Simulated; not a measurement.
`FBS` + `[OH][AlH][SH]` → `[OH][AlH][S]BF` + H₂S  (ligand exchange at a B–S bond)

Gas-phase electronic energies from the program, PBE0-D4/def2-TZVP geometries. CCSD(T)/CBS is the MP2 limit (def2-TZVPP, def2-QZVPP) plus CCSD(T) − MP2 in def2-TZVPP, frozen cores. This one scheme is used for every species. DFT in def2-TZVPP. B3LYP here is the variant with VWN-RPA as its local correlation; programs differ in this. HSE06 is defined as in plane-wave codes. One conformer a species, not always the lowest. Close contacts that the SMILES don't draw, and that count in the energies: F···Al 2.04 Å in `[OH][AlH][S]BF`.

(1) Is it downhill or uphill in electronic energy at CCSD(T)/CBS, and by how much? (An estimate is asked.)

(2) What do these levels give: B3LYP-D4, r2SCANh-D4, r2SCAN0-D4, CAM-B3LYP-D4, PBE, B3LYP, r2SCANh, HSE06, CAM-B3LYP, LC-ωPBE, MP2/def2-TZVPP, CCSD/CBS(def2)? (Estimate.)

Largest T1 diagnostic among the species: 0.014.

Answers

(1) The calculation gave: Downhill: ΔE = -0.14 eV.

(2) Computed: B3LYP-D4 -0.04, r2SCANh-D4 -0.11, r2SCAN0-D4 -0.11, CAM-B3LYP-D4 -0.07, PBE -0.04, B3LYP 0.01, r2SCANh -0.10, HSE06 -0.05, CAM-B3LYP -0.04, LC-ωPBE -0.09, MP2/def2-TZVPP -0.15, CCSD/CBS(def2) -0.11 eV.

The D4 term adds −0.05 eV with B3LYP and −0.03 eV with PBE0; it sums over pairs of atoms, weighted by their polarisabilities, and B3LYP, whose exchange is more repulsive, gets the larger term. From BLYP to BHLYP (50 % exact exchange), in def2-TZVPP and without D4, ΔE moves by −0.06 eV.

Wall times of runs on species here (3 to 8 atoms): PBE0-D4/def2-TZVPP single point (4 runs), 0.25 to 4.5 s each; r2SCAN0-D4/def2-TZVPP single point (4 runs), 0.55 to 8 s each; CCSD(T)/def2-TZVPP single point (4 runs), 0.3 s to 2.4 min each; CCSD(T)/def2-QZVPP single point (2 runs), 8 s to 3.1 min each. They ran on 2 threads of Arm Neoverse V1 (where recorded). Some hosts were shared with other jobs. The program was a development build.
